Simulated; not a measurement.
Program: an electronic-structure code.

The input (input.yaml):

```yaml
crystal:
  periodic: [false, false, false]
  atoms:
    - { symbol: Al, position_ang: [-0.4672, 1.3453, 0.9881] }
    - { symbol: O, position_ang: [0.6781, -0.2589, 0.0568] }
    - { symbol: C, position_ang: [0.5532, -0.7875, -1.2449] }
    - { symbol: F, position_ang: [-1.4249, 2.0879, -0.1136] }
    - { symbol: F, position_ang: [0.4177, 2.1405, 2.1099] }
    - { symbol: H, position_ang: [-0.0205, -0.8969, 0.9043] }
    - { symbol: Cl, position_ang: [-1.3458, -0.8588, 2.0542] }
    - { symbol: H, position_ang: [0.9262, -0.0533, -1.9598] }
    - { symbol: H, position_ang: [-0.4838, -1.0264, -1.4889] }
    - { symbol: H, position_ang: [1.1671, -1.6918, -1.3061] }
magnetization:
  spin_polarized: true
basis:
  gaussian: { orbitals: STO-3G }
hamiltonian:
  xc: pbe
  dispersion: d4
md:
  timestep: 0.5
  n_steps: 25
  ensemble: nve
  temperature: 100.0
  initial_velocities: maxwell_boltzmann
  seed: 47106
  temperature_schedule: [{ n_steps: 10, end_temperature: 100.0 }]
```

Command:

```bash
$ dft run input.yaml --threads 1 --pin off --max-ram 2048MiB --backend cpu --events-out ev --progress --plain --runs-dir out
```

Problem. What does the program answer?

Solution. The program refused the input.

```
Error: invalid value for `md.temperature_schedule`: only applies to ensemble: nvt_langevin, nvt_nose_hoover or npt_langevin, whose set-point it moves — drop it or switch ensemble
```

The PBE-D4/STO-3G dynamics run behind this (10 atoms in its input) lasted 0.01 s of wall time on one thread of Arm Neoverse V2. The host was shared with other jobs. The program was a development build.
